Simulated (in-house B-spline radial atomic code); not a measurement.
**The fermium ion Fm⁺: [Rn] 5f12 7s1**

Level of theory: Dirac-Kohn-Sham CAM-B3LYP, spherical fractional occupations, Fermi nucleus of rms radius 5.88517 fm; calculated with an all-electron radial atomic-structure program (B-spline basis).

Effective charges: Z_r = [3n² - l(l+1)]/(2<r>) from the radius, Z_e = n√(-2ε) from the energy, and Slater's rules. Values are occupation-weighted means over j. An effective charge above Z reflects the relativistic contraction of the inner shells.

```json
{"shell": "1s", "electrons": "2", "ε (eV)": "-142330", "<r> (bohr)": "0.01201", "Z_r": "124.92", "Z_e": "102.28", "Slater": "99.70"}
{"shell": "2s", "electrons": "2", "ε (eV)": "-27509", "<r> (bohr)": "0.04948", "Z_r": "121.27", "Z_e": "89.93", "Slater": "95.85"}
{"shell": "2p", "electrons": "6", "ε (eV)": "-22737", "<r> (bohr)": "0.0471", "Z_r": "106.16", "Z_e": "81.76", "Slater": "95.85"}
{"shell": "3s", "electrons": "2", "ε (eV)": "-7147.2", "<r> (bohr)": "0.1294", "Z_r": "104.34", "Z_e": "68.76", "Slater": "88.75"}
{"shell": "3p", "electrons": "6", "ε (eV)": "-5820.4", "<r> (bohr)": "0.1344", "Z_r": "93.01", "Z_e": "62.05", "Slater": "88.75"}
{"shell": "3d", "electrons": "10", "ε (eV)": "-4561.6", "<r> (bohr)": "0.1246", "Z_r": "84.24", "Z_e": "54.93", "Slater": "78.85"}
{"shell": "4s", "electrons": "2", "ε (eV)": "-1920.6", "<r> (bohr)": "0.2792", "Z_r": "85.97", "Z_e": "47.52", "Slater": "72.25"}
{"shell": "4p", "electrons": "6", "ε (eV)": "-1480.1", "<r> (bohr)": "0.3017", "Z_r": "76.23", "Z_e": "41.72", "Slater": "72.25"}
{"shell": "4d", "electrons": "10", "ε (eV)": "-1014.4", "<r> (bohr)": "0.3149", "Z_r": "66.69", "Z_e": "34.54", "Slater": "60.85"}
{"shell": "4f", "electrons": "14", "ε (eV)": "-580.82", "<r> (bohr)": "0.3051", "Z_r": "59.00", "Z_e": "26.13", "Slater": "49.45"}
{"shell": "5s", "electrons": "2", "ε (eV)": "-450.75", "<r> (bohr)": "0.5682", "Z_r": "66.00", "Z_e": "28.78", "Slater": "42.35"}
{"shell": "5p", "electrons": "6", "ε (eV)": "-306.83", "<r> (bohr)": "0.6391", "Z_r": "57.11", "Z_e": "23.74", "Slater": "42.35"}
{"shell": "5d", "electrons": "10", "ε (eV)": "-149.39", "<r> (bohr)": "0.7459", "Z_r": "46.25", "Z_e": "16.57", "Slater": "28.85"}
{"shell": "6s", "electrons": "2", "ε (eV)": "-71.261", "<r> (bohr)": "1.261", "Z_r": "42.81", "Z_e": "13.73", "Slater": "12.05"}
{"shell": "6p", "electrons": "6", "ε (eV)": "-36.934", "<r> (bohr)": "1.594", "Z_r": "33.25", "Z_e": "9.89", "Slater": "12.05"}
{"shell": "5f", "electrons": "12", "ε (eV)": "-14.194", "<r> (bohr)": "1.121", "Z_r": "28.10", "Z_e": "5.11", "Slater": "18.15"}
{"shell": "7s", "electrons": "1", "ε (eV)": "-9.6007", "<r> (bohr)": "3.594", "Z_r": "20.45", "Z_e": "5.88", "Slater": "3.20"}
```

The least bound orbital is 7s1/2 at -9.601 eV, and it is also the most diffuse (<r> = 3.594 bohr).

Spin-orbit splittings of the orbital energies (j = l + 1/2 above j = l - 1/2 when positive): 2p 5848 eV, 3p 1379 eV, 3d 264.7 eV, 4p 375.2 eV, 4d 66.69 eV, 4f 18.48 eV, 5p 97.11 eV, 5d 14.45 eV, 6p 15.14 eV, 5f 2.009 eV.

For the 1s electron the small component carries 15.5 % of the norm, the zero-frequency Breit interaction raises the level by 688 eV, self-energy by 496.9 eV, and vacuum polarisation lowers it by 141.3 eV.

The density falls to 0.001 bohr⁻³ at 4.389 bohr; Σ<r²> = 67.981 bohr² gives, by the non-relativistic formula and without the paramagnetism of open shells, a Langevin diamagnetic susceptibility of -53.84×10⁻⁶ cm³/mol.

Caution: exact exchange at fractional occupations of open shells leaves self-interaction of up to several eV.

Timing: the run behind this took 39 s (wall time) on one thread (processor not recorded).
